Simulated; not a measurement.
Ideal-gas functions of `[OH][Ga]1[BH]O[CH2]1` at 800 K and 1 bar, from a frequency run at PBE0-D4/def2-TZVP.

Molar mass 128.58 g/mol, point group Cs (symmetry number 1), electronic degeneracy 1, moments of inertia 46.047, 210.484, 253.358 u Å². Harmonic wavenumbers (cm⁻¹, unscaled): 90, 152, 275, 360, 373, 493, 632, 652, 710, 758, 797, 882, 1038, 1151, 1196, 1335, 1473, 2649, 3070, 3131, 3893.

Use S(trans) = R[1.5 ln M + 2.5 ln T − 1.1517]; rotational temperatures θ = 24.2544 K / I; S(rot) = R[ln(√π/σ · √(T³/θAθBθC)) + 1.5]; for each mode x = 1.438777 ν̃/T, S = R[x/(eˣ − 1) − ln(1 − e⁻ˣ)] and H = RT x/(eˣ − 1); 1 cm⁻¹ = 0.0119627 kJ/mol; R = 8.31446 J/(mol·K).

By hand: the entropy, in J/(mol·K).

Translation 189.9. Rotation: θ = 0.5267, 0.1152, 0.0957 K, giving 122.0. Vibration, mode by mode: 23.46, 19.12, 14.25, 12.07, 11.79, 9.58, 7.68, 7.45, 6.82, 6.35, 6.00, 5.30, 4.24, 3.61, 3.38, 2.78, 2.29, 0.41, 0.22, 0.20, 0.06, in all 147.1. Electronic 0.0. Sum 459.0 J/(mol·K).

By hand: H − E and G − E in kJ/mol, counted from the electronic energy.

Zero-point energy ½ × 25110 × 0.0119627 = 150.2; thermal vibration 59.4; translation, rotation and pV give 4 RT = 26.6. H − E = 236.2 kJ/mol, and G − E = 236.2 − 800 × 459.0/1000 = -131.0 kJ/mol.

Vibration gives 32 % of the entropy, 23.5 J/(mol·K) of it from the mode under 150 cm⁻¹: soft modes count most, and the harmonic formula is weakest for them. The sum counts one conformer and one mirror image; others add a mixing term.

Wall times of runs on this molecule (9 atoms): PBE0-D4/def2-TZVP relaxation, 75 s; PBE0-D4/def2-TZVP vibrational analysis, 2.4 min. They ran on 4 threads of Arm Neoverse V1. The hosts were shared, and the program was a development build.
